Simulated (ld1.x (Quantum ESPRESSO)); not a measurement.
Values are calculated unless marked as measured or tabulated.
Pseudopotentials across the periodic table

Generated with ld1.x 7.5 (TM, RRKJ, ultrasoft, PAW), atompaw 4.2 or ONCVPSP 4.0.1. The cutoff is in Ry: for ld1.x and atompaw files where the sum of valence levels is converged to 10 mRy in a Bessel basis, for ONCV files where the hardest occupied wave has 1 mHa per electron of residual kinetic energy. The error is the largest all-electron minus pseudo excitation energy over each file’s own test configurations (ionisations up to +4, promotions, holes and added fractions of an electron), all of which were solved. The labels leave out finer settings (local radius, basis sizes, second energies), which also bear on the numbers. Spin-polarised tests are not counted. The rows are a selection from randomly drawn settings: files with unsolved tests, undetermined cutoffs or missed reference levels are left out.

A true bound ghost makes a file unfit for plane-wave use even where its test errors are small: the radial tests pick states by their node count and pass the ghost by.

| element | potential | cutoff (Ry) | largest error (meV) | bound ghosts |
| --- | --- | --- | --- | --- |
| Kr | ultrasoft, PW91, scalar-relativistic, rc 1.30/1.75/1.90 (spd), local smoothed, core correction yes, reference 4s2 4p6 | 25 | -57 | none |
| Zr | RRKJ, PBE, scalar-relativistic, rc 3.00/3.30/1.95 (spd), local s, core correction yes, reference 4d2 5s2 5p0 | 25 | -286 | none |
| In | PAW, PBEsol, scalar-relativistic, rc 2.40/3.20/1.55 (spd), local smoothed, core correction yes, reference 4d10 5s2 5p1 | 50 | -231 | none |
| Po | TM, LDA (PZ), scalar-relativistic, rc 1.70/1.80 (sp), local s, core correction yes, reference 6s2 6p4 | 35 | -436 | none |

(1) Fill in the row for Se: ultrasoft, LDA (PZ), fully relativistic, rc 1.80/1.60/1.80 (spd), local smoothed, core correction yes, reference 4s1 4p5.

(2) Fill in the row for V: TM, PBE, scalar-relativistic, rc 2.65/3.25/1.15 (spd), local s, core correction no, reference 3d3 4s2 4p0.

(3) Fill in the row for W: TM, PBE, scalar-relativistic, rc 2.90/1.65/2.65 (spd), local smoothed, core correction no, reference 5p6 5d4 6s1.75 6p0.

Results:

(1) cutoff 10 Ry, largest error -28 meV, bound ghosts: none.

(2) cutoff 140 Ry, largest error -306 meV, bound ghosts: none.

(3) cutoff 45 Ry, largest error +109 meV, bound ghosts: s.

Time and hardware: 7 timed runs behind this took 1.1 to 2.4 s of wall time each (median 1.3 s), on one thread (processor not recorded).
